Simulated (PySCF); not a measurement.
**Finite-field polarisability of Se(2+) (selenium, charge +2)**

[Ar] 3d10 4s2 4p2, high-spin 3P determinant. All numbers are calculated (PySCF 2.14, scalar relativity through the core potential, in aug-cc-pVTZ-PP with ECP10MDF). Frozen: 3s2 3p6 3d10. Energy changes in a uniform field (μhartree):

```
axis  F (au)        HF       MP2      CCSD   CCSD(T)
   x  0.0046  -101.607   -99.611   -99.267   -99.221
   x  0.0092  -406.454  -398.474  -397.095  -396.911
   y  0.0046  -101.077   -99.431   -99.081   -99.051
   y  0.0092  -404.382  -397.801  -396.395  -396.276
```

By symmetry the remaining axis equals y.

Problem. Derive α along x at CCSD(T) from the two fields.

Solution. With ΔE = −αF²/2 − γF⁴/24, α = −(16 ΔE(F) − ΔE(2F))/(6F²) = 9.378 bohr³.

Problem. And the mean polarisability at each level?

Solution. The components xx, yy, zz at CCSD(T) are 9.378, 9.362, 9.362, the third axis being equal by symmetry to one of the two computed. Means: HF 9.570, MP2 9.403, CCSD 9.370, CCSD(T) 9.367 bohr³.
